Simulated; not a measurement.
Input (RI-MP2/def2-TZVPP): A basis named .json is the Basis Set Exchange file of that set.

Input:
```yaml
crystal:
  periodic: [false, false, false]
  atoms:
    - {symbol: C, position_ang: [-1.02295599, 0.16202151, -0.18222466]}
    - {symbol: S, position_ang: [0.50216921, -0.03524627, 0.06037744]}
    - {symbol: H, position_ang: [-1.89697145, -0.40818871, 0.12730887]}
basis:
  gaussian:
    orbitals: def2-TZVPP
    fitting: {mean_field: def2-universal-jkfit, correlation: def2-TZVPP-RIFIT.json}
magnetization: {spin_polarized: true, initial_magnetization: 1}
correlation: {method: mp2, electrons: outside_noble_gas}
```

Output:

```
WARN dft: RAYON_NUM_THREADS=1 ignored (pool sized by the plan → 1); use --threads N
Functional definition: HF
integrals: 0.02 GiB planned
221 factors; integrals over basis functions are off by at most 1.3e0 eV
229 factors; integrals over basis functions are off by at most 7.3e-1 eV
mean field: 0.11 GiB planned
mean field evaluation 1: about -11861.3598 eV, gradient 9.3e0 eV
mean field evaluation 2: about -11861.9772 eV, gradient 4.3e0 eV
mean field evaluation 4: about -11862.1497 eV, gradient 8.0e-1 eV
mean field evaluation 8: about -11862.1849 eV, gradient 3.0e-1 eV
mean field evaluation 16: about -11862.2534 eV, gradient 4.4e-5 eV
mean field evaluation 32: about -11862.2534 eV, gradient 2.8e-6 eV
mean field -11862.25339091 eV, -435.9297715916 hartree, gradient 2.8e-6 eV, S^2 1.001026; 4 other end points of the search recorded, 0 dependent functions left out
6 core orbitals not correlated
reference -11862.25339091 eV, -435.9297715916 hartree; 6, 5 occupied and 75, 76 virtual orbitals, 229 factors
second order -7.88419407 eV of doubles, -0.00000000 eV of singles
Total energy: -11870.13758497 eV, -436.2195103796 hartree
```

The determinant is spin-contaminated: <S^2> is 1.00 against 0.75 for a pure state.
